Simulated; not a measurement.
[Co(tn)2]2+ (C₆H₂₀CoN₄²⁺). Total charge 2; doublet. Geometry PBE-D4/def2-SVP; atoms count from 1.

Cartesian coordinates in Å:
```
Co 0.003 0.000 0.010
N -1.880 0.499 0.375
C -2.553 -0.439 1.337
C -2.717 -1.833 0.745
C -1.413 -2.524 0.367
N -0.651 -1.745 -0.668
H -1.979 1.457 0.751
H -2.448 0.528 -0.492
H -1.938 -0.465 2.262
H -3.544 -0.027 1.620
H -3.243 -2.467 1.487
H -3.397 -1.796 -0.136
H -1.620 -3.543 -0.019
H -0.749 -2.641 1.250
H -1.264 -1.631 -1.496
H 0.108 -2.351 -1.021
N 0.657 1.750 0.673
C 1.407 2.521 -0.377
C 2.711 1.833 -0.759
C 2.551 0.432 -1.334
N 1.887 -0.497 -0.357
H -0.100 2.357 1.028
H 1.279 1.646 1.497
H 0.735 2.625 -1.256
H 1.613 3.546 -0.005
H 3.227 2.461 -1.514
H 3.400 1.810 0.116
H 3.542 0.022 -1.618
H 1.930 0.444 -2.256
H 2.458 -0.512 0.508
H 1.988 -1.460 -0.719
```

Single mean-field runs in def2-TZVP are fitted with def2-universal-jkfit. At PBE0-D4/def2-TZVP a quartet of charge 2 lies 0.49 eV below the doublet, each at its own geometry.

Estimate the Mulliken populations of the heavy atoms from the PBE0/def2-TZVP orbitals of the program.


```json
{"atom": "Co1", "charge (e)": "0.32", "spin (α − β)": "1.09", "d electrons": "7.74"}
{"atom": "N2", "charge (e)": "-0.39", "spin (α − β)": "-0.02", "d electrons": "–"}
{"atom": "C3", "charge (e)": "-0.18", "spin (α − β)": "0.00", "d electrons": "–"}
{"atom": "C4", "charge (e)": "-0.31", "spin (α − β)": "0.00", "d electrons": "–"}
{"atom": "C5", "charge (e)": "-0.18", "spin (α − β)": "0.00", "d electrons": "–"}
{"atom": "N6", "charge (e)": "-0.39", "spin (α − β)": "-0.02", "d electrons": "–"}
{"atom": "N17", "charge (e)": "-0.39", "spin (α − β)": "-0.02", "d electrons": "–"}
{"atom": "C18", "charge (e)": "-0.18", "spin (α − β)": "0.00", "d electrons": "–"}
{"atom": "C19", "charge (e)": "-0.31", "spin (α − β)": "0.00", "d electrons": "–"}
{"atom": "C20", "charge (e)": "-0.18", "spin (α − β)": "0.00", "d electrons": "–"}
{"atom": "N21", "charge (e)": "-0.39", "spin (α − β)": "-0.02", "d electrons": "–"}
```
Mulliken values depend strongly on the basis.

Where does the spin sit?

Summed by element: Co 1.09, N -0.09, C 0.00, H 0.00, of 1 unpaired in all. Largest on single atoms: Co1 1.09, N17 -0.02, N21 -0.02.

And the Mayer bond orders between heavy atoms (over 0.3)?

Co1–N2 0.60 (1.98 Å); Co1–N6 0.60 (1.98 Å); Co1–N17 0.60 (1.98 Å); Co1–N21 0.60 (1.98 Å); N2–C3 0.88 (1.50 Å); C3–C4 1.00 (1.52 Å); C4–C5 1.00 (1.52 Å); C5–N6 0.88 (1.50 Å); N17–C18 0.88 (1.50 Å); C18–C19 1.00 (1.52 Å); C19–C20 1.00 (1.52 Å); C20–N21 0.88 (1.50 Å).
